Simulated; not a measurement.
Reaction (ligand exchange at a Zn–C bond): `[OH][Zn][CH2]Br` + H₂S → `[OH][Zn][SH]` + `CBr`

Isolated molecules relaxed with PBE0-D4/def2-TZVP; ΔE leaves out vibrations. CCSD(T)/CBS is the MP2 limit (def2-TZVPP, def2-QZVPP) plus CCSD(T) − MP2 in def2-TZVPP, frozen cores. This one scheme is used for every species. Functionals use def2-TZVPP. B3LYP here is the variant with VWN-RPA as its local correlation; programs differ in this. HSE06 is defined as in plane-wave codes. For Br outer-core shells are correlated without core-valence functions, which leaves a few kJ/mol of doubt a bond. Scalar relativity is left out up to krypton. Each species was taken in one conformer, which may not be the lowest.

```json
{"level": "LDA (SPW92)", "ΔE (kJ/mol)": "-99.1", "difference from CCSD(T)/CBS": "9.1"}
{"level": "revPBE-D4", "ΔE (kJ/mol)": "-101.9", "difference from CCSD(T)/CBS": "6.3"}
{"level": "BLYP-D4", "ΔE (kJ/mol)": "-100.8", "difference from CCSD(T)/CBS": "7.4"}
{"level": "r2SCAN-D4", "ΔE (kJ/mol)": "-107.8", "difference from CCSD(T)/CBS": "0.4"}
{"level": "B97M-V", "ΔE (kJ/mol)": "-109.9", "difference from CCSD(T)/CBS": "-1.7"}
{"level": "PBE0-D4", "ΔE (kJ/mol)": "-108.8", "difference from CCSD(T)/CBS": "-0.6"}
{"level": "B3LYP-D4", "ΔE (kJ/mol)": "-106.2", "difference from CCSD(T)/CBS": "2.0"}
{"level": "r2SCANh-D4", "ΔE (kJ/mol)": "-109.6", "difference from CCSD(T)/CBS": "-1.4"}
{"level": "r2SCAN0-D4", "ΔE (kJ/mol)": "-112.4", "difference from CCSD(T)/CBS": "-4.2"}
{"level": "BHLYP-D4", "ΔE (kJ/mol)": "-113.4", "difference from CCSD(T)/CBS": "-5.2"}
{"level": "CAM-B3LYP-D4", "ΔE (kJ/mol)": "-106.5", "difference from CCSD(T)/CBS": "1.7"}
{"level": "ωB97X-V", "ΔE (kJ/mol)": "-107.7", "difference from CCSD(T)/CBS": "0.5"}
{"level": "ωB97M-V", "ΔE (kJ/mol)": "-106.2", "difference from CCSD(T)/CBS": "2.0"}
{"level": "B2PLYP", "ΔE (kJ/mol)": "-107.6", "difference from CCSD(T)/CBS": "0.6"}
{"level": "PBE-QIDH", "ΔE (kJ/mol)": "-110.7", "difference from CCSD(T)/CBS": "-2.5"}
{"level": "revPBE", "ΔE (kJ/mol)": "-105.3", "difference from CCSD(T)/CBS": "2.9"}
{"level": "BLYP", "ΔE (kJ/mol)": "-104.0", "difference from CCSD(T)/CBS": "4.2"}
{"level": "r2SCAN", "ΔE (kJ/mol)": "-108.2", "difference from CCSD(T)/CBS": "0.0"}
{"level": "PBE0", "ΔE (kJ/mol)": "-110.2", "difference from CCSD(T)/CBS": "-2.0"}
{"level": "B3LYP", "ΔE (kJ/mol)": "-108.7", "difference from CCSD(T)/CBS": "-0.5"}
{"level": "r2SCANh", "ΔE (kJ/mol)": "-110.1", "difference from CCSD(T)/CBS": "-1.9"}
{"level": "r2SCAN0", "ΔE (kJ/mol)": "-112.9", "difference from CCSD(T)/CBS": "-4.7"}
{"level": "HSE06", "ΔE (kJ/mol)": "-110.3", "difference from CCSD(T)/CBS": "-2.1"}
{"level": "BHLYP", "ΔE (kJ/mol)": "-115.7", "difference from CCSD(T)/CBS": "-7.5"}
{"level": "CAM-B3LYP", "ΔE (kJ/mol)": "-108.0", "difference from CCSD(T)/CBS": "0.2"}
{"level": "LC-ωPBE", "ΔE (kJ/mol)": "-107.7", "difference from CCSD(T)/CBS": "0.5"}
{"level": "RPA@PBE/def2-TZVPP", "ΔE (kJ/mol)": "-95.4", "difference from CCSD(T)/CBS": "12.8"}
{"level": "HF/def2-SVP", "ΔE (kJ/mol)": "-120.8", "difference from CCSD(T)/CBS": "-12.6"}
{"level": "CCSD/def2-SVP", "ΔE (kJ/mol)": "-100.1", "difference from CCSD(T)/CBS": "8.1"}
{"level": "CCSD(T)/def2-SVP", "ΔE (kJ/mol)": "-97.6", "difference from CCSD(T)/CBS": "10.6"}
{"level": "HF/def2-TZVPP", "ΔE (kJ/mol)": "-127.0", "difference from CCSD(T)/CBS": "-18.8"}
{"level": "SCS-MP2/def2-TZVPP", "ΔE (kJ/mol)": "-104.6", "difference from CCSD(T)/CBS": "3.6"}
{"level": "CCSD/def2-TZVPP", "ΔE (kJ/mol)": "-105.5", "difference from CCSD(T)/CBS": "2.7"}
{"level": "CCSD(T)/def2-TZVPP", "ΔE (kJ/mol)": "-102.9", "difference from CCSD(T)/CBS": "5.3"}
{"level": "HF/def2-QZVPP", "ΔE (kJ/mol)": "-128.8", "difference from CCSD(T)/CBS": "-20.6"}
{"level": "MP2/def2-QZVPP", "ΔE (kJ/mol)": "-107.1", "difference from CCSD(T)/CBS": "1.1"}
{"level": "SCS-MP2/def2-QZVPP", "ΔE (kJ/mol)": "-108.4", "difference from CCSD(T)/CBS": "-0.2"}
{"level": "HF/CBS(def2)", "ΔE (kJ/mol)": "-129.0", "difference from CCSD(T)/CBS": "-20.8"}
{"level": "MP2/CBS(def2)", "ΔE (kJ/mol)": "-108.8", "difference from CCSD(T)/CBS": "-0.6"}
{"level": "CCSD/CBS(def2)", "ΔE (kJ/mol)": "-110.8", "difference from CCSD(T)/CBS": "-2.6"}
{"level": "CCSD(T)/CBS", "ΔE (kJ/mol)": "-108.2", "difference from CCSD(T)/CBS": "0"}
```

Largest T1 diagnostic among the species: 0.016.

From r2SCAN to r2SCAN0 (25 % exact exchange), in def2-TZVPP and without D4, ΔE moves by −4.7 kJ/mol. At CCSD(T), def2-SVP lies +10.6 kJ/mol from the extrapolated value and def2-TZVPP +5.3 kJ/mol. In def2-TZVPP, CCSD(T) changes the Hartree–Fock value by +24.1 kJ/mol (the triples alone add +2.6 kJ/mol) and MP2 changes it by +23.5 kJ/mol.

CCSD(T)/CBS has its own doubt, a few kJ/mol and more with outer-core shells, so smaller differences from it don't rank the levels.

Wall-clock times of runs on species here (3 to 7 atoms): CCSD(T)/def2-SVP single point (2 runs), 0.15 to 1.2 s each on 2 threads; PBE0-D4/def2-TZVPP single point (4 runs), 0.25 to 3.7 s each on 2 to 4 threads; r2SCAN0-D4/def2-TZVPP single point (4 runs), 0.55 to 6 s each on 2 to 4 threads; r2SCAN-D4/def2-TZVPP single point (4 runs), 0.45 to 5.5 s each on 2 to 4 threads; wB97M-V/def2-TZVPP single point (4 runs), 0.7 to 14 s each on 2 to 4 threads; PBE0-D4/def2-TZVP vibrational analysis (4 runs), 2.9 s to 2.1 min each on 2 to 4 threads. They ran on AMD EPYC 7R13 or Arm Neoverse V2 (where recorded). Some hosts were shared, and the program was a development build.
